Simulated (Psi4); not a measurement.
C2H6N (SMILES [CH2]CN), doublet, at a GFN2-xTB geometry.

Psi4 was given this input:
```
memory 2 GB

molecule mol {
0 2
  C     1.188537   -0.424238   -0.004752
  C     0.118637    0.590500   -0.003567
  N    -1.212300   -0.050011    0.007199
  H     1.483450   -0.892957    0.915867
  H     1.456114   -0.917577   -0.921124
  H     0.156730    1.218604   -0.896965
  H     0.167531    1.227693    0.882641
  H    -1.304807   -0.639290    0.829147
  H    -1.315965   -0.643969   -0.810038
}

set basis sto-3g
set reference uks

energy('r2scan')
print_variables()
```

**Question.** What total energy does R2SCAN/STO-3G (Psi4 1.11) give?

**Answer.** -132.732744 Ha

**Question.** Estimate the dipole moment that R2SCAN/STO-3G returns for this input.

**Answer.** 1.24 D

**Question.** Predict the <S^2> from R2SCAN/STO-3G.

**Answer.** 0.756

**Question.** Give the number of basis functions at the level R2SCAN/STO-3G.

**Answer.** 21

**Question.** Predict the nuclear repulsion energy from R2SCAN/STO-3G.

**Answer.** 76.7190 Eh

These values belong to the state on which the SCF converged, which isn't shown to be the lowest.
